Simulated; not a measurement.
Values are calculated unless marked as measured or tabulated.
All-electron atom: Ba4+ in [Kr] 4d10 5s2 5p4 (the NIST ground configuration).

Level of theory: scalar-relativistic Kohn-Sham, PBEsol, spin-unpolarised, spherical densities, finite nucleus; Fermi nuclear charge, rms radius 4.8378 fm (a radial shooting solver on a logarithmic mesh with Libxc functionals).

Energy parts (hartree):
part                       energy
total                  -8128.3607
kinetic                 8579.7523
electron-nucleus      -19595.5331
Hartree                 3080.4351
exchange-correlation    -193.0151

Orbitals (lengths in bohr, moments of r in powers of bohr; r(90%) holds 90 % of the orbital's charge):
orbital  occ.  eigenvalue (hartree)  r(90%)   <1/r>      <r^4>
1s          2             -1370.009  0.0461   60.67  2.077e-06
2s          2             -217.8114   0.170   13.95  0.0003471
2p          6             -195.5116   0.157   13.27  0.0002526
3s          2             -47.13481   0.429   5.041    0.01440
3p          6             -39.98448   0.435   4.783    0.01506
3d         10             -29.58872   0.418   4.534    0.01273
4s          2             -10.41269   0.968   2.086     0.3819
4p          6              -8.10309    1.04   1.922     0.5062
4d         10              -4.74649    1.20   1.660     0.8889
5s          2              -2.58460    2.24  0.8400      10.93
5p          4              -1.98531    2.54  0.7354      18.09

The highest occupied level is 5p at -54.023 eV. The electron density at the nucleus is 3.339e+05 e/bohr^3 (large components only). The density falls to 0.001 e/bohr^3 at r = 3.39 bohr. Summed over all electrons, <r^2> = 33.25 bohr^2, which gives a Langevin (diamagnetic) susceptibility term of -26.3 x 10^-6 cm^3/mol. For comparison, the ionisation energy in NIST's Atomic Spectra Database is 58 eV (theoretical). In exact Kohn-Sham theory the highest level is minus the ionisation energy, but local and semilocal functionals leave it too shallow, through self-interaction and a potential that decays too fast; potentials with the right tail come closer.

Beside tabulated values, note that spin-unpolarised runs miss the spin-polarisation part of the exchange energy of open shells.

Cost: the run behind this took 0.14 s on one thread (processor not recorded).
